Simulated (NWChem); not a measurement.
# AlNH4OCl2; SMILES of its parts N.[OH][Al]([Cl])[Cl]

```xyz
9

Al    -0.3035    -0.0002     0.2187
Cl     0.8344     1.7927     0.0579
Cl     0.8362    -1.7920     0.0586
O     -1.6929    -0.0007     1.2211
H     -1.6684    -0.0008     2.1785
N     -1.2829    -0.0009    -1.5307
H     -1.8836    -0.8250    -1.6000
H     -0.6518    -0.0035    -2.3336
H     -1.8803     0.8253    -1.6028
```
Atoms are numbered in this order, from 1.

This is a stationary point of PBE0/def2-SVP (NWChem), point group Cs. 

Task: Is it a minimum? If not, what does it relax to?

Result: No. It has an imaginary frequency of 135i cm⁻¹. Following that mode (on a finer grid) lowers the energy by 1.0 kcal/mol and ends, with real frequencies alone, at point group Cs:
```xyz
9

Al    -0.2287     0.0271     0.1986
Cl     0.7296     1.9298     0.1528
Cl     1.0862    -1.6351    -0.0230
O     -1.6258    -0.1610     1.1779
H     -1.6171    -0.2071     2.1345
N     -1.2227     0.0134    -1.5394
H     -2.2136    -0.0972    -1.3117
H     -0.9348    -0.7631    -2.1371
H     -1.1000     0.8861    -2.0555
```
